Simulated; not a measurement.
Computed with an electronic-structure code on PBE0-D4/def2-TZVP structures; ΔE is electronic, products minus reactants. CBS: MP2 limit from def2 TZ/QZ plus the TZ coupled-cluster correction, frozen cores. This one scheme is used for every species. One conformer a species, not always the lowest.

Consider the formal exchange of groups at the Si–C bond: `F[SiH2]C[SiH](F)F` + `C=C` → `C=C[SiH](F)F` + `C[SiH2]F`.

`F[SiH2]C[SiH](F)F`:

```xyz
11

F    -0.541   -1.151    2.613
Si   -0.327   -1.172    1.025
C     0.027    0.568    0.463
Si    0.316    0.837   -1.335
F     1.544   -0.051   -1.815
F    -0.957    0.354   -2.156
H     0.817   -2.067    0.739
H    -1.573   -1.687    0.411
H    -0.814    1.204    0.765
H     0.912    0.929    1.001
H     0.594    2.236   -1.713
```

`C=C`:

Z-matrix (Å, degrees):
```
C
C 1 1.323
H 1 1.085 2 121.7
H 1 1.085 2 121.7 3 -180.0
H 2 1.085 1 121.7 3 -0.0
H 2 1.085 1 121.7 3 -180.0
```

`C=C[SiH](F)F`:

Z-matrix (Å, degrees):
```
Si
C 1 1.838
F 1 1.589 2 110.2
F 1 1.590 2 108.6 3 -117.6
H 1 1.476 2 115.1 3 121.1
C 2 1.331 1 122.2 3 122.3
H 2 1.089 1 119.1 3 -58.4
H 6 1.086 2 121.7 1 -0.8
H 6 1.086 2 122.1 1 179.5
```

`C[SiH2]F`:

```xyz
8

C     0.863    0.316    0.352
Si   -0.768   -0.241   -0.327
F    -1.016   -1.774    0.076
H     1.682   -0.287   -0.049
H     1.046    1.360    0.080
H     0.881    0.241    1.442
H    -1.892    0.550    0.235
H    -0.796   -0.166   -1.810
```

| species | CCSD/CBS(def2) energy (Eh) |
| --- | --- |
| `F[SiH2]C[SiH](F)F` | -918.78476 |
| `C=C` | -78.46635 |
| `C=C[SiH](F)F` | -567.26302 |
| `C[SiH2]F` | -429.98589 |

(1) Work out ΔE.

Largest T1 diagnostic among the species: 0.012.

Answers

(1) ΔE = (-567.26302) + (-429.98589) − (-918.78476) − (-78.46635) = 0.00220 Eh = +5.8 kJ/mol. CCSD(T)/CBS gives +5.9 kJ/mol.

Leaving LDA and LC-ωPBE aside and taking each functional with its dispersion term where it has one, the values, not all of them listed here, spread over 3.4 kJ/mol, from B2PLYP to ωB97M-V. At CCSD(T), def2-SVP lies −3.3 kJ/mol from the extrapolated value and def2-TZVPP −0.5 kJ/mol. In def2-TZVPP, CCSD(T) changes the Hartree–Fock value by +3.9 kJ/mol (the triples alone add +0.2 kJ/mol) and MP2 changes it by +3.8 kJ/mol.

Wall-clock times of runs on species here (6 to 11 atoms): LC-wPBE/def2-TZVPP single point, 0.65 s on 2 threads; PBE0-D4/def2-TZVPP single point (4 runs), 0.5 to 4.4 s each on 2 to 4 threads; B97M-V/def2-TZVPP single point (4 runs), 1.6 to 14 s each on 2 to 4 threads; wB97M-V/def2-TZVPP single point (4 runs), 2 to 19 s each on 2 to 4 threads; CCSD(T)/def2-TZVPP single point (4 runs), 1.9 s to 3.7 min each on 2 to 4 threads, plus one NVIDIA H100 GPU for one of the runs; PBE0-D4/def2-TZVP vibrational analysis (4 runs), 12 s to 3.5 min each on 2 to 4 threads. They ran on AMD EPYC 7R13 or Intel Xeon at 2.6 GHz (where recorded). Some hosts and some GPUs were shared, so the times are rough. The program was a development build.
